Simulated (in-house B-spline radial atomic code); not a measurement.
Radial electron density of the lawrencium ion Lr⁶⁺, [Rn] 5f11. Method: scalar-relativistic (X2C) AM05, spin-polarised, spherical fractional occupations, Fermi nucleus of rms radius 5.94651 fm. Calculated with a radial B-spline atomic code at the basis-set limit.

One-electron X2C: radii and densities carry no picture-change correction, so inner-shell <1/r> comes out high (for 1s by about 2 % at Z = 33, 5 % at 54, 10 % at 75, 30 % at 118) and <r> low.

Columns: r (bohr), 4πr²n(r) (electrons per bohr), bar.

```
0.000194    13.38 ###
0.000241    17.18 ####
0.000299    21.78 #####
 0.00037    27.29 ######
0.000459    34.02 #######
0.000569    42.06 #########
0.000706    51.66 ###########
0.000875    62.86 #############
 0.00109    76.08 ################
 0.00135     90.6 ###################
 0.00167    106.4 ######################
 0.00207      123 ##########################
 0.00257    139.6 #############################
 0.00318    154.3 ################################
 0.00395    165.8 ###################################
 0.00489    171.9 ####################################
 0.00607    171.2 ####################################
 0.00752    163.4 ##################################
 0.00933    150.8 ################################
  0.0116    138.2 #############################
  0.0143    133.3 ############################
  0.0178    142.5 ##############################
  0.0221    166.5 ###################################
  0.0273    194.5 #########################################
  0.0339    210.3 ############################################
   0.042    200.5 ##########################################
  0.0521    175.1 #####################################
  0.0646    164.3 ##################################
  0.0802    184.5 #######################################
  0.0994    205.8 ###########################################
   0.123    186.8 #######################################
   0.153      144 ##############################
    0.19    136.7 #############################
   0.235    154.9 ################################
   0.291    136.9 #############################
   0.361    86.09 ##################
   0.448    58.87 ############
   0.556    57.26 ############
   0.689    49.55 ##########
   0.854    34.57 #######
    1.06    22.77 #####
    1.31    14.12 ###
    1.63    6.605 #
    2.02    2.055 
     2.5   0.3809 
    3.11  0.03508 
    3.85 0.001539 
    4.78 2.423e-05
```

On this grid the curve has 4 maxima, near 0.00489, 0.0339, 0.0994, 0.235 bohr.

The 5f up radial function P(r) = rR(r), positive near the nucleus:

| r (bohr) | P |
| --- | --- |
| 0.0143 | 0.001172 |
| 0.0221 | 0.005131 |
| 0.0339 | 0.02022 |
| 0.0521 | 0.07076 |
| 0.0802 | 0.206 |
| 0.123 | 0.4493 |
| 0.19 | 0.634 |
| 0.291 | 0.3307 |
| 0.448 | -0.5342 |
| 0.689 | -1.14 |
| 1.06 | -0.922 |
| 1.63 | -0.3891 |
| 2.5 | -0.07687 |
| 3.85 | -0.00467 |

Time and hardware: the run behind this took 0.41 s of wall time on one thread (processor not recorded).
